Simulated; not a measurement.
Results of a calculation; reference values are marked as such.
Effect of the nuclear size on the actinium ion Ac3+, [Rn]. Code: a radial shooting solver on a logarithmic mesh with Libxc functionals. Model: Dirac Kohn-Sham, exchange-only LDA, spin-unpolarised, spherical densities, finite nucleus; Fermi nuclear charge, rms radius 5.6697 fm. The rms radius is varied about that value; shifts are against it.

rms radius (fm)  total energy shift (eV)  density at nucleus (e/bohr^3)  1s1/2 shift (meV)  2s1/2 shift (meV)  5p1/2 shift (meV)  6s1/2 shift (meV)  6p1/2 shift (meV)  6p3/2 shift (meV)  7s1/2 (empty) shift (meV)
4.8759                             -69.4                      5.221e+06             -27100              -4430             -0.965              -12.3              0.239               1.14                      -2.61
5.3068                             -32.4                      4.995e+06             -12700              -2060             -0.453              -5.73              0.111              0.531                      -1.22
5.6697                                 0                      4.825e+06              0.000              0.000              0.000              0.000              0.000              0.000                      0.000
5.8681                              18.1                      4.739e+06               7090               1160              0.256               3.21             -0.062             -0.297                      0.681
6.7469                               102                      4.404e+06              39800               6500               1.46               18.0             -0.344              -1.67                       3.83

Slopes of the eigenvalues against <r^2> in GHz/fm^2, as finite differences over the two radii next to the reference (eigenvalue slopes, not the field-shift constants of lines): 1s1/2 761000, 2s1/2 124000, 5p1/2 27.3, 6s1/2 344, 6p1/2 -6.66, 6p3/2 -31.9, 7s1/2 (empty) 73.1.

Timing: 5 timed runs behind this took 0.14 s of wall time each, on one thread (processor not recorded).
